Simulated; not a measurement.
`c1csc(-c2cnc(-c3cnc(-c4cnc(-c5cnc(-c6cnc(-c7cnc(-c8cnc(-c9cnc(-c%10cncs%10)s9)s8)s7)s6)s5)s4)s3)s2)n1` with charge -1. Charge -1, multiplicity 2. Geometry PBE-D4/def2-SVP, that of the neutral singlet; atoms count from 1.

```xyz
62

C    15.678   -4.959    3.349
C    15.862   -3.675    2.866
S    14.334   -2.978    2.456
C    13.550   -4.480    2.970
C    12.117   -4.664    2.912
C    11.406   -5.805    3.290
N    10.059   -5.749    3.147
C     9.670   -4.582    2.659
C     8.299   -4.232    2.398
C     7.735   -3.057    1.892
N     6.386   -3.043    1.764
C     5.855   -4.192    2.161
C     4.445   -4.474    2.142
C     3.747   -5.624    2.526
N     2.403   -5.589    2.389
C     2.002   -4.421    1.898
C     0.616   -4.115    1.653
C    -0.473   -4.965    1.884
N    -1.694   -4.475    1.582
C    -1.620   -3.239    1.108
C    -2.771   -2.474    0.706
C    -4.105   -2.901    0.749
N    -5.033   -2.018    0.321
C    -4.479   -0.879   -0.070
C    -5.230    0.241   -0.573
C    -6.620    0.310   -0.726
N    -7.112    1.469   -1.221
C    -6.148    2.342   -1.471
C    -6.364    3.660   -2.001
C    -5.455    4.677   -2.312
N    -5.975    5.823   -2.803
C    -7.298    5.747   -2.894
C    -8.114    6.828   -3.387
C    -7.664    8.078   -3.827
N    -8.613    8.944   -4.249
C    -9.825    8.420   -4.159
C   -11.031    9.119   -4.540
C   -11.117   10.416   -5.048
N   -12.372   10.862   -5.336
C   -13.269    9.945   -5.065
S   -12.634    8.441   -4.426
S    -9.852    6.767   -3.524
S    -7.982    4.209   -2.361
S    -4.519    1.748   -1.092
S    -2.713   -0.847    0.080
S     0.031   -2.601    1.011
S     3.307   -3.277    1.573
S     7.030   -5.385    2.730
S    10.998   -3.453    2.340
N    14.389   -5.402    3.405
H    16.495   -5.617    3.679
H    16.796   -3.117    2.733
H    11.899   -6.704    3.684
H     8.323   -2.173    1.603
H     4.232   -6.529    2.922
H    -0.350   -5.979    2.289
H    -4.391   -3.899    1.110
H    -7.284   -0.525   -0.464
H    -4.366    4.584   -2.176
H    -6.599    8.351   -3.834
H   -10.235   11.051   -5.212
H   -14.353   10.064   -5.210
```

Single mean-field runs in def2-SVP are fitted with def2-universal-jkfit.

Estimate the Mulliken populations of the heavy atoms from the PBE0/def2-SVP orbitals of the program.


```
atom  charge (e)  spin (α − β)
  C1        0.08         -0.01
  C2       -0.15          0.02
  S3        0.10          0.01
  C4       -0.08         -0.01
  C5       -0.12          0.04
  C6        0.11         -0.02
  N7       -0.18          0.02
  C8       -0.04          0.01
  C9       -0.13          0.03
 C10        0.08         -0.01
 N11       -0.19          0.01
 C12       -0.04          0.03
 C13       -0.14          0.03
 C14        0.08          0.00
 N15       -0.18          0.00
 C16       -0.05          0.05
 C17       -0.13          0.02
 C18        0.10          0.01
 N19       -0.18          0.00
 C20       -0.06          0.07
 C21       -0.13          0.00
 C22        0.10          0.03
 N23       -0.18         -0.01
 C24       -0.06          0.08
 C25       -0.12         -0.01
 C26        0.10          0.04
 N27       -0.18         -0.02
 C28       -0.05          0.10
 C29       -0.12         -0.02
 C30        0.07          0.06
 N31       -0.18         -0.04
 C32       -0.06          0.09
 C33       -0.12         -0.04
 C34        0.10          0.06
 N35       -0.17         -0.03
 C36       -0.05          0.09
 C37       -0.15         -0.04
 C38        0.09          0.06
 N39       -0.18         -0.02
 C40       -0.01          0.05
 S41        0.09          0.01
 S42        0.11          0.02
 S43        0.15          0.04
 S44        0.09          0.04
 S45        0.10          0.04
 S46        0.10          0.04
 S47        0.15          0.04
 S48        0.15          0.03
 S49        0.10          0.02
 N50       -0.18          0.02
```
Mulliken values and Mayer orders depend strongly on the basis.

Where does the spin sit?

Summed by element: C 0.82, S 0.29, N -0.09, H -0.02, of 1 unpaired in all. Largest on single atoms: C28 0.10, C32 0.09, C36 0.09.

And the Mayer bond orders between bonded heavy atoms (over 0.3, the first 40 of 59)?

C1–C2 1.55 (1.38 Å); C1–N50 1.33 (1.36 Å); C2–S3 1.15 (1.73 Å); S3–C4 1.11 (1.77 Å); C4–C5 1.14 (1.45 Å); C4–N50 1.67 (1.32 Å); C5–C6 1.47 (1.40 Å); C5–S49 1.11 (1.74 Å); C6–N7 1.37 (1.36 Å); N7–C8 1.63 (1.32 Å); C8–C9 1.19 (1.44 Å); C8–S49 1.08 (1.77 Å); C9–C10 1.43 (1.40 Å); C9–S48 1.10 (1.75 Å); C10–N11 1.41 (1.35 Å); N11–C12 1.60 (1.33 Å); C12–C13 1.20 (1.44 Å); C12–S48 1.09 (1.77 Å); C13–C14 1.41 (1.40 Å); C13–S47 1.10 (1.75 Å); C14–N15 1.43 (1.35 Å); N15–C16 1.59 (1.33 Å); C16–C17 1.19 (1.44 Å); C16–S47 1.09 (1.77 Å); C17–C18 1.41 (1.40 Å); C17–S46 1.10 (1.74 Å); C18–N19 1.41 (1.35 Å); N19–C20 1.59 (1.33 Å); C20–C21 1.20 (1.44 Å); C20–S46 1.07 (1.77 Å); C21–C22 1.40 (1.40 Å); C21–S45 1.10 (1.74 Å); C22–N23 1.42 (1.35 Å); N23–C24 1.59 (1.33 Å); C24–C25 1.20 (1.44 Å); C24–S45 1.06 (1.77 Å); C25–C26 1.41 (1.40 Å); C25–S44 1.10 (1.75 Å); C26–N27 1.41 (1.35 Å); N27–C28 1.60 (1.32 Å).
